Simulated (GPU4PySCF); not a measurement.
W(Cp)2(H)2 (C10H12W), SMILES [WH2+2].c1[cH-]ccc1.c1ccc[cH-]1 (of its parts, which are bonded in the computed structure), neutral, multiplicity 1. Atoms are numbered in the order given.

```xyz
23

W      0.0000     0.0000    -0.2149
C      1.8006     1.1648     0.6217
C      2.2284     0.7051    -0.6549
C      2.2284    -0.7051    -0.6549
C      1.8006    -1.1648     0.6217
C      1.5468     0.0000     1.4215
H      1.7522     2.1909     0.9414
H      2.4755     1.3302    -1.4950
H      2.4755    -1.3302    -1.4950
H      1.7522    -2.1909     0.9414
H      1.2712     0.0000     2.4617
C     -1.8006    -1.1648     0.6217
C     -2.2284    -0.7051    -0.6549
C     -2.2284     0.7051    -0.6549
C     -1.8006     1.1648     0.6217
C     -1.5468     0.0000     1.4215
H     -1.7522    -2.1909     0.9414
H     -2.4755    -1.3302    -1.4950
H     -2.4755     1.3302    -1.4950
H     -1.7522     2.1909     0.9414
H     -1.2712     0.0000     2.4617
H      0.0000    -1.0805    -1.5348
H      0.0000     1.0805    -1.5348
```

Geometry optimised at B3LYP-D3(BJ)/def2-TZVP. The multiplicity is an assumed one; no other spin state was optimised. The isomer is the one that the SMILES or the coordinates give; other isomers of the formula were not compared. The def2 effective core potentials stand for the cores of W; spin–orbit coupling is left out.

These are ωB97M-V/def2-TZVPD in GPU4PySCF values and carry that method's errors.

Mulliken values depend strongly on the basis, most of all with diffuse functions as here. Atomic charges (e):

| atom | Mulliken |
|---|---|
| W1 | 1.07 |
| C2 | -0.42 |
| C3 | -0.44 |
| C4 | -0.44 |
| C5 | -0.42 |
| C6 | -0.68 |
| H7 | 0.41 |
| H8 | 0.46 |
| H9 | 0.46 |
| H10 | 0.41 |
| H11 | 0.47 |
| C12 | -0.42 |
| C13 | -0.44 |
| C14 | -0.44 |
| C15 | -0.42 |
| C16 | -0.68 |
| H17 | 0.41 |
| H18 | 0.46 |
| H19 | 0.46 |
| H20 | 0.41 |
| H21 | 0.47 |
| H22 | -0.33 |
| H23 | -0.33 |
